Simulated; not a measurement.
The numbers below are computed, except where a source is named.
Np III, configuration [Rn] 5f5 (the NIST ground configuration).

Level of theory: Dirac Kohn-Sham, Wu-Cohen GGA, spin-unpolarised, spherical densities, finite nucleus; open shells fill j = l - 1/2 first; Fermi nuclear charge, rms radius 5.7436 fm (a radial shooting solver on a logarithmic mesh with Libxc functionals).

Energy parts (eV):
total: -785260.44
kinetic: 965793.95
electron-nucleus: -2029488.05
Hartree: 291667.94
exchange-correlation: -13234.28

Orbitals (lengths in bohr, moments of r in powers of bohr):
| orbital | occ. | eigenvalue (eV) | <r^2> | <r> |
|---|---|---|---|---|
| 1s1/2 | 2 | -118734.7 | 0.0002543 | 0.01344 |
| 2s1/2 | 2 | -22275.50 | 0.003737 | 0.05562 |
| 2p1/2 | 2 | -21514.25 | 0.002565 | 0.04494 |
| 2p3/2 | 4 | -17475.34 | 0.003729 | 0.05530 |
| 3s1/2 | 2 | -5649.678 | 0.02418 | 0.1449 |
| 3p1/2 | 2 | -5297.446 | 0.02167 | 0.1359 |
| 3p3/2 | 4 | -4364.285 | 0.02778 | 0.1546 |
| 3d3/2 | 4 | -3798.587 | 0.02081 | 0.1332 |
| 3d5/2 | 6 | -3610.302 | 0.02244 | 0.1387 |
| 4s1/2 | 2 | -1455.342 | 0.1119 | 0.3146 |
| 4p1/2 | 2 | -1294.971 | 0.1114 | 0.3126 |
| 4p3/2 | 4 | -1050.338 | 0.1387 | 0.3494 |
| 4d3/2 | 4 | -792.8900 | 0.1377 | 0.3457 |
| 4d5/2 | 6 | -748.0318 | 0.1463 | 0.3566 |
| 4f5/2 | 6 | -409.4813 | 0.1392 | 0.3449 |
| 4f7/2 | 8 | -397.6838 | 0.1434 | 0.3503 |
| 5s1/2 | 2 | -331.9213 | 0.4784 | 0.6540 |
| 5p1/2 | 2 | -268.9627 | 0.5184 | 0.6794 |
| 5p3/2 | 4 | -210.3251 | 0.6468 | 0.7590 |
| 5d3/2 | 4 | -117.7601 | 0.8198 | 0.8493 |
| 5d5/2 | 6 | -109.0789 | 0.8759 | 0.8778 |
| 6s1/2 | 2 | -59.6870 | 2.368 | 1.456 |
| 6p1/2 | 2 | -41.7168 | 2.989 | 1.631 |
| 6p3/2 | 4 | -32.5253 | 3.942 | 1.872 |
| 5f5/2 | 5 | -14.4046 | 2.616 | 1.446 |
| 7s1/2 | 0 | -14.1738 | 14.12 | 3.560 |
| 5f7/2 | 0 | -13.5158 | 2.819 | 1.497 |
| 6d3/2 | 0 | -13.3535 | 8.717 | 2.754 |
| 6d5/2 | 0 | -12.7143 | 9.463 | 2.871 |

The highest occupied level is 5f5/2 at -14.405 eV. Summed over all electrons, <r^2> = 57.54 bohr^2, which gives a Langevin (diamagnetic) susceptibility term of -45.6 x 10^-6 cm^3/mol.

The calculation behind this took 0.19 s on one thread (processor not recorded).
